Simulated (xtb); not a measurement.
xtb input (GFN2-xTB):

```bash
xtb mol.xyz --gfn 2 --ohess tight --chrg -1 --uhf 0
```
mol.xyz:
```
17

C      2.58089788    -0.12130014    -0.09031150
C      1.23254707     0.64432287    -0.19968764
C      0.03393308    -0.31929033     0.05208224
C     -1.25962029     0.49281170    -0.05016568
C     -2.54313301    -0.47199785     0.10975295
O      0.11158389    -0.87686525     1.38120496
H      2.56385258    -0.89074339    -0.84124266
H      2.70420758    -0.55393990     0.85129156
H      3.39928032     0.56772948    -0.28858188
H      1.11121155     1.09333404    -1.16740982
H      1.22846382     1.43759271     0.62786385
H      0.06489361    -1.12592275    -0.62141814
H     -1.34268084     1.27627936     0.74116429
H     -1.37152191     0.98616743    -1.00739938
H     -2.51875367    -0.88329280     1.10848677
H     -3.40191533     0.13773344    -0.01621408
H     -2.52425550    -1.23545150    -0.61126604
```

Output:

```
           -------------------------------------------------
          |                Calculation Setup                |
           -------------------------------------------------

           -------------------------------------------------
          |                 G F N 2 - x T B                 |
           -------------------------------------------------

        Reference                      10.1021/acs.jctc.8b01176
      * Hamiltonian:
        H0-scaling (s, p, d)           1.850000    2.230000    2.230000
        zeta-weighting                 0.500000
      * Dispersion:
        s8                             2.700000
        a1                             0.520000
        a2                             5.000000
        s9                             5.000000
      * Repulsion:
        kExp                           1.500000    1.000000
        rExp                           1.000000
      * Coulomb:
        alpha                          2.000000
        third order                    shell-resolved
        anisotropic                    true
        a3                             3.000000
        a5                             4.000000
        cn-shift                       1.200000
        cn-exp                         4.000000
        max-rad                        5.000000

          ...................................................
          :                      SETUP                      :
          :.................................................:
          :  # basis functions                  35          :
          :  # atomic orbitals                  35          :
          :  # shells                           23          :
          :  # electrons                        38          :
          :  max. iterations                   250          :
          :  Hamiltonian                  GFN2-xTB          :
          :  restarted?                      false          :
          :  GBSA solvation                  false          :
          :  PC potential                    false          :
          :  electronic temp.          300.0000000     K    :
          :  accuracy                    1.0000000          :
          :  -> integral cutoff          0.2500000E+02      :
          :  -> integral neglect         0.1000000E-07      :
          :  -> SCF convergence          0.1000000E-05 Eh   :
          :  -> wf. convergence          0.1000000E-03 e    :
          :  Broyden damping             0.4000000          :
          :  net charge                         -1          :
          :  unpaired electrons                  0          :
          ...................................................

 iter      E             dE          RMSdq      gap      omega  full diag
   1    -20.6350954 -0.206351E+02  0.393E+00   11.23       0.0  T
   2    -20.7617468 -0.126651E+00  0.175E+00    8.12       1.0  T
   3    -20.7655867 -0.383986E-02  0.978E-01    7.28       1.0  T
   4    -20.7660783 -0.491608E-03  0.269E-01    6.98       1.0  T
   5    -20.7661750 -0.967463E-04  0.990E-02    7.09       1.0  T
   6    -20.7661999 -0.248616E-04  0.241E-02    7.14       1.0  T
[...]

           -------------------------------------------------
          |               Frequency Printout                |
           -------------------------------------------------
 projected vibrational frequencies (cm⁻¹)
eigval :       -0.00    -0.00    -0.00     0.00     0.00     0.00
eigval :       80.49    97.21   163.42   190.97   218.82   286.13
eigval :      373.23   489.03   495.65   778.82   781.18   859.76
eigval :      863.56  1003.42  1008.03  1023.13  1082.76  1090.47
eigval :     1116.73  1221.58  1241.48  1257.92  1278.78  1302.81
eigval :     1309.86  1365.90  1379.26  1388.34  1484.86  1490.42
eigval :     1498.41  1499.71  1512.31  1513.10  2130.76  2873.23
eigval :     2887.03  2921.97  2923.84  2938.82  2948.37  2989.25
eigval :     2990.69  3012.60  3013.78
 reduced masses (amu)
   1: 10.86   2:  9.86   3: 11.71   4: 10.45   5: 10.18   6: 10.83   7:  9.08   8:  7.44
   9:  7.71  10:  2.61  11:  3.20  12:  9.37  13:  9.75  14:  8.47  15:  9.45  16:  7.60
  17:  4.30  18:  4.14  19:  7.85  20:  3.15  21:  4.56  22:  4.56  23:  9.22  24:  7.77
  25:  8.66  26:  9.58  27:  3.45  28:  4.25  29:  5.16  30:  5.07  31:  3.10  32:  2.47
  33:  3.08  34:  3.45  35:  1.97  36:  1.92  37:  1.61  38:  1.64  39:  1.63  40:  1.62
  41:  1.57  42:  1.78  43:  1.78  44:  1.73  45:  1.74  46:  1.66  47:  1.63  48:  1.70
  49:  1.71  50:  1.67  51:  1.67
 IR intensities (km·mol⁻¹)
   1:  9.92   2:  3.98   3: 14.81   4:  5.53   5:  4.98   6:  8.87   7:  6.81   8:  5.73
   9:  4.89  10:  8.15  11:  2.54  12: 13.89  13:  1.94  14:  2.33  15:  0.22  16: 19.96
  17: 26.48  18: 25.48  19: 74.73  20:  1.01  21: 21.22  22: 12.12  23:  9.97  24: 54.07
  25:  3.24  26:171.77  27:  3.30  28: 27.81  29: 96.50  30: 27.82  31: 46.55  32: 66.48
  33:  0.55  34: 75.20  35:  2.14  36: 11.34  37:  2.73  38:  5.31  39:  1.44  40:  3.93
  41:536.31  42:  1.87  43:323.49  44:235.41  45: 27.99  46: 25.35  47:213.81  48: 15.40
  49:187.99  50: 10.48  51: 27.67
 Raman intensities (Ä⁴*amu⁻¹)
   1:  0.00   2:  0.00   3:  0.00   4:  0.00   5:  0.00   6:  0.00   7:  0.00   8:  0.00
   9:  0.00  10:  0.00  11:  0.00  12:  0.00  13:  0.00  14:  0.00  15:  0.00  16:  0.00
  17:  0.00  18:  0.00  19:  0.00  20:  0.00  21:  0.00  22:  0.00  23:  0.00  24:  0.00
  25:  0.00  26:  0.00  27:  0.00  28:  0.00  29:  0.00  30:  0.00  31:  0.00  32:  0.00
  33:  0.00  34:  0.00  35:  0.00  36:  0.00  37:  0.00  38:  0.00  39:  0.00  40:  0.00
  41:  0.00  42:  0.00  43:  0.00  44:  0.00  45:  0.00  46:  0.00  47:  0.00  48:  0.00
  49:  0.00  50:  0.00  51:  0.00
 output can be read by thermo (or use thermo option).
 writing <g98.out> molden fake output.
 recommended (thermochemical) frequency scaling factor: 1.0
           -------------------------------------------------
          |             Thermodynamic Functions             |
           -------------------------------------------------

cs  symmetry found (for desy threshold:  0.10E+00) used in thermo

          ...................................................
          :                      SETUP                      :
          :.................................................:
          :  # frequencies                          45      :
          :  # imaginary freq.                       0      :
          :  linear?                             false      :
          :  only rotor calc.                    false      :
          :  symmetry                               cs      :
          :  rotational number                       1      :
          :  scaling factor                  1.0000000      :
          :  rotor cutoff                   50.0000000 cm⁻¹ :
          :  imag. cutoff                  -20.0000000 cm⁻¹ :
          :.................................................:

    mode    ω/cm⁻¹     T·S(HO)/kcal·mol⁻¹    T·S(FR)/kcal·mol⁻¹   T·S(vib)
   ------------------------------------------------------------------------
       1     80.49    -1.15652 ( 87.04%)    -0.91523 ( 12.96%)    -1.12524
       2     97.21    -1.04635 ( 93.46%)    -0.85935 (  6.54%)    -1.03412
Note: The following floating-point exceptions are signalling: IEEE_UNDERFLOW_FLAG IEEE_DENORMAL
normal termination of xtb
       3    163.42    -0.74829 ( 99.13%)    -0.70556 (  0.87%)    -0.74792
       4    190.97    -0.66141 ( 99.53%)    -0.65943 (  0.47%)    -0.66140
       5    218.82    -0.58701 ( 99.73%)    -0.61912 (  0.27%)    -0.58709
       6    286.13    -0.44625 ( 99.91%)    -0.53969 (  0.09%)    -0.44634
   ------------------------------------------------------------------------

   temp. (K)  partition function   enthalpy   heat capacity  entropy
                                   cal/mol     cal/K/mol   cal/K/mol   J/K/mol
 298.15  VIB   86.5                 3187.826     21.237     19.409
         ROT  0.172E+06              888.752      2.981     26.940
         INT  0.149E+08             4076.579     24.217     46.349
         TR   0.787E+27             1481.254      4.968     39.290
         TOT                        5557.8326    29.1856    85.6385   358.3116

       T/K    H(0)-H(T)+PV         H(T)/Eh          T*S/Eh         G(T)/Eh
   ------------------------------------------------------------------------
    298.15    0.885697E-02    0.155521E+00    0.406896E-01    0.114831E+00
   ------------------------------------------------------------------------

         :::::::::::::::::::::::::::::::::::::::::::::::::::::
         ::                  THERMODYNAMIC                  ::
         :::::::::::::::::::::::::::::::::::::::::::::::::::::
         :: total free energy         -20.423192184669 Eh   ::
         ::.................................................::
         :: total energy              -20.538023093951 Eh   ::
         :: zero point energy           0.146663566338 Eh   ::
         :: G(RRHO) w/o ZPVE           -0.031832657056 Eh   ::
         :: G(RRHO) contrib.            0.114830909282 Eh   ::
         :::::::::::::::::::::::::::::::::::::::::::::::::::::

optimized geometry written to: xtbopt.xyz

           -------------------------------------------------
          | TOTAL ENERGY              -20.538023093951 Eh   |
          | TOTAL ENTHALPY            -20.382502557628 Eh   |
          | TOTAL FREE ENERGY         -20.423192184669 Eh   |
          | GRADIENT NORM               0.000240623682 Eh/α |
          | HOMO-LUMO GAP               9.187224219756 eV   |
           -------------------------------------------------

------------------------------------------------------------------------
------------------------------------------------------------------------
 total:
 SCF:
 ANC optimizer:
 analytical hessian:
```
